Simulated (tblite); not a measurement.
2,5-dimethyl-1,3,4-thiadiazole, C₄H₆N₂S.
Bonds: C1–C2, C2–N3 (aromatic), N3–N4 (aromatic), N4–C5 (aromatic), C5–C6, C5–S7 (aromatic), C2–S7 (aromatic). Hydrogens: H8, H9, H10 on C1; H11, H12, H13 on C6.

Computed with GFN2-xTB (tblite), gas phase: L-BFGS steps from a force-field or distance-geometry start until the largest atomic force falls under 0.01 eV/Å.

Step 1: E = -563.3514 eV
```
atom  x, y, z in Å  |  force x, y, z in eV/Å
C1     -2.6346    0.0685    0.1820    0.097  -0.068  -0.271
C2     -1.1884   -0.0295   -0.1731   -0.695   0.102   0.554
N3     -0.6748   -0.3334   -1.2993    0.259   0.008  -0.316
N4      0.6632   -0.3359   -1.3051   -0.381  -0.179  -0.320
C5      1.1835   -0.0570   -0.1770    0.858   0.187   0.532
C6      2.6361    0.0180    0.1599   -0.098  -0.063  -0.287
S7      0.0065    0.2807    1.0668   -0.033   0.104   0.428
H8     -2.8957   -0.6381    0.9734    0.158   0.074  -0.072
H9     -3.2321   -0.1577   -0.6946   -0.035  -0.030  -0.102
H10    -2.8917    1.0728    0.5273    0.168  -0.099  -0.024
H11     2.9087    1.0212    0.4958   -0.145  -0.105   0.009
H12     3.2224   -0.2170   -0.7243   -0.015  -0.035  -0.049
H13     2.8924   -0.6920    0.9503   -0.139   0.105  -0.082
```

Step 2: E = -563.3685 eV
```
atom  x, y, z in Å  |  force x, y, z in eV/Å
C1     -2.6343    0.0678    0.1783   -0.064  -0.050  -0.116
C2     -1.1968   -0.0289   -0.1683    0.000  -0.012   0.076
N3     -0.6700   -0.3326   -1.3015   -0.204   0.126   0.220
N4      0.6568   -0.3377   -1.3062    0.159  -0.025   0.197
C5      1.1944   -0.0553   -0.1735   -0.002   0.051   0.041
C6      2.6355    0.0170    0.1563    0.111  -0.003  -0.134
S7      0.0060    0.2823    1.0735   -0.006   0.032   0.149
H8     -2.8935   -0.6371    0.9724    0.125   0.063  -0.075
H9     -3.2322   -0.1580   -0.6957   -0.067  -0.041  -0.150
H10    -2.8893    1.0711    0.5269    0.133  -0.072  -0.028
H11     2.9067    1.0196    0.4959   -0.112  -0.094  -0.002
H12     3.2219   -0.2174   -0.7249    0.034  -0.050  -0.114
H13     2.8905   -0.6903    0.9490   -0.106   0.073  -0.065
```

Step 3: E = -563.3739 eV
```
atom  x, y, z in Å  |  force x, y, z in eV/Å
C1     -2.6353    0.0670    0.1757   -0.061  -0.028  -0.084
C2     -1.1985   -0.0290   -0.1663    0.077   0.002   0.082
N3     -0.6720   -0.3305   -1.2986   -0.081   0.090   0.180
N4      0.6577   -0.3384   -1.3032    0.067  -0.001   0.185
C5      1.1966   -0.0542   -0.1724   -0.117   0.034   0.033
C6      2.6371    0.0167    0.1536    0.073  -0.003  -0.076
S7      0.0057    0.2832    1.0773    0.009   0.021   0.101
H8     -2.8911   -0.6359    0.9711    0.092   0.030  -0.054
H9     -3.2333   -0.1587   -0.6982   -0.061  -0.039  -0.144
H10    -2.8867    1.0696    0.5264    0.104  -0.047  -0.031
H11     2.9046    1.0179    0.4959   -0.078  -0.049  -0.004
H12     3.2223   -0.2183   -0.7267    0.054  -0.052  -0.139
H13     2.8884   -0.6888    0.9477   -0.078   0.043  -0.050
```

Step 4: E = -563.3824 eV
```
atom  x, y, z in Å  |  force x, y, z in eV/Å
C1     -2.6388    0.0646    0.1680    0.004   0.002  -0.023
C2     -1.2007   -0.0288   -0.1586    0.148   0.034   0.066
N3     -0.6747   -0.3243   -1.2892    0.076  -0.008   0.075
N4      0.6582   -0.3398   -1.2930   -0.080   0.036   0.041
C5      1.1987   -0.0510   -0.1683   -0.156   0.008   0.103
C6      2.6414    0.0158    0.1461   -0.064  -0.009  -0.022
S7      0.0057    0.2856    1.0883    0.021   0.003   0.020
H8     -2.8839   -0.6330    0.9670   -0.005  -0.054  -0.007
H9     -3.2369   -0.1612   -0.7073   -0.009  -0.022  -0.083
H10    -2.8788    1.0655    0.5244    0.013   0.031  -0.039
H11     2.8983    1.0135    0.4958    0.015   0.057  -0.017
H12     3.2248   -0.2215   -0.7347    0.036  -0.031  -0.109
H13     2.8822   -0.6848    0.9437    0.001  -0.048  -0.004
```

Question: Estimate the geometry and energy of step 5. (The exact step hangs on the optimiser's Hessian estimate; all steps are aligned on step 4, rigid shifts and turns removed.)

Answer: E = -563.3843 eV, largest force 0.129 eV/Å
```
atom  x, y, z in Å  |  force x, y, z in eV/Å
C1     -2.6395    0.0639    0.1654    0.033   0.004  -0.002
C2     -1.1993   -0.0281   -0.1553    0.064   0.040   0.069
N3     -0.6747   -0.3227   -1.2854    0.076  -0.034   0.018
N4      0.6573   -0.3398   -1.2898   -0.054   0.047   0.033
C5      1.1974   -0.0499   -0.1652   -0.112  -0.009   0.063
C6      2.6415    0.0154    0.1434   -0.056  -0.004   0.000
S7      0.0060    0.2864    1.0919    0.022   0.006   0.027
H8     -2.8819   -0.6330    0.9657   -0.029  -0.059  -0.013
H9     -3.2380   -0.1623   -0.7112    0.029  -0.011  -0.043
H10    -2.8763    1.0648    0.5232   -0.014   0.037  -0.045
H11     2.8968    1.0131    0.4955    0.031   0.049  -0.034
H12     3.2259   -0.2229   -0.7386   -0.010  -0.013  -0.059
H13     2.8805   -0.6844    0.9425    0.018  -0.052  -0.014
```

The energy changes by -0.0018 eV. The first-order estimate −F·Δx gives -0.0025 eV and the mean of the old and new forces, exact on a quadratic surface, -0.0018 eV. The step makes an angle of 53° with the force vector and moves no atom by more than 0.004 Å.
